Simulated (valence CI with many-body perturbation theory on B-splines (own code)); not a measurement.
Values are calculated unless marked as measured or tabulated.
# Og IV in three bases

Level of theory: relativistic CI+MBPT: five valence electrons over a frozen Dirac-Fock core [Rn] 5f14 6d10, a basis of 9 s, 9 p, 8 d, 6 f, 3 g, 1 h functions for each j, with the one-electron correlation potential Σ1 (screened to all orders), the two-electron term Σ2, the three-electron term Σ3, Breit, model QED; selected single and double excitations, second order for the rest, scaled by the run's own slope (own B-spline code, finite nucleus).

No measured spectrum was set against this ion. As an estimate, levels hold to about 250 cm⁻¹ or 0.2 % of their energy and the worst to 1 %, as in measured heavy ions of charge 2 to 7. Among the levels kept, up to 290 cm⁻¹ of a level comes from second order outside the variational space, and about a tenth of that is noise between levels of different J, which matters for small intervals. The list stops below the first excitations out of the core. The start configuration was taken from a lighter ion of the sequence.

The reference run has the lowest level (7s^2 7p1/2^2 7p3/2) J=3/2 and an ionisation energy of 32.9260 eV. Its largest variational space holds 19999 state functions.

Levels are named by their leading jj configuration (3d3/2^4 stands for four electrons in 3d with j = 3/2), which in mixed levels can hold well under half, so a name can repeat and another be missing.

Changed runs:
A. basis 6 s, 6 p, 5 d, 3 f, 1 g
B. basis 5 s, 5 p, 4 d, 2 f

Excitation energies of the reference run in cm⁻¹, and shifts in cm⁻¹:

| Level | Reference | A | B |
| --- | --- | --- | --- |
| (7s^2 7p1/2^2 8s) J=1/2 | 84549 | -156 | -518 |
| (7s^2 7p1/2 7p3/2^2) J=3/2 | 91494 | -138 | -403 |
| (7s^2 7p1/2 7p3/2^2) J=5/2 | 96790 | -62 | -223 |
| (7s^2 7p1/2^2 7d3/2) J=3/2 | 99315 | +2.1 | -110 |
| (7s^2 7p1/2 7p3/2^2) J=1/2 | 105595 | -36 | +2.5 |
| (7s^2 7p1/2^2 7d5/2) J=5/2 | 107700 | -38 | -114 |
| (7s^2 7p1/2^2 8p1/2) J=1/2 | 113755 | -184 | -571 |
| (6f5/2 7s^2 7p1/2^2) J=5/2 | 122430 | +524 | +1224 |
| (6f7/2 7s^2 7p1/2^2) J=7/2 | 126497 | +508 | +1277 |
| Ionisation energy (eV) | 32.9260 | -0.0332 | -0.0980 |

Run times: 3 timed runs behind this took 1.7 to 3 min of wall time each, on one thread of Arm Neoverse V1. The hosts were shared, so the times are rough.
